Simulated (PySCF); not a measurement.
Ethylene oxalate, C4H4O4.
SMILES: `O=C1OCCOC1=O`

The closed-shell ground state was solved at several levels (PySCF, density fitting, gas phase, non-relativistic). Isolated species at its GFN2-xTB geometry (one conformer only).

```tsv
level	basis functions	total energy (Eh)	HOMO (eV)	LUMO (eV)	gap (eV)	dipole (D)
PBE0/pcSseg-1	156	-455.1827	-8.29	-1.99	6.30	6.26
CAM-B3LYP/def2-SVPD	204	-455.2376	-9.91	-1.00	8.91	6.39
```

Question: Estimate the row for B3LYP/pcJ-1, a basis of 256 functions; the other rows only guide the guess.

Answer: Total energy -455.7265 Eh, HOMO -8.03 eV, LUMO -2.22 eV, gap 5.81 eV, dipole 6.27 D.

Question: Over all these levels, which gives the widest orbital gap and which the narrowest?

Answer: CAM-B3LYP/def2-SVPD (range-separated hybrid) has the widest, 8.91 eV, and B3LYP/pcJ-1 (global hybrid, 20 % exact exchange) the narrowest, 5.81 eV. Functional and basis both differ between the two, so the spread mixes both effects.

Question: How far do the dipole and the HOMO energy spread over the levels?

Answer: The dipole runs from 6.26 to 6.39 D (mean 6.31 D) and the HOMO from -9.91 to -8.03 eV.

Time and hardware: 3 timed runs behind this (inputs of 12 atoms) needed 20 s to 1.9 min of wall time each, on one thread of Arm Neoverse V1 (where recorded). Some hosts were shared with other jobs.
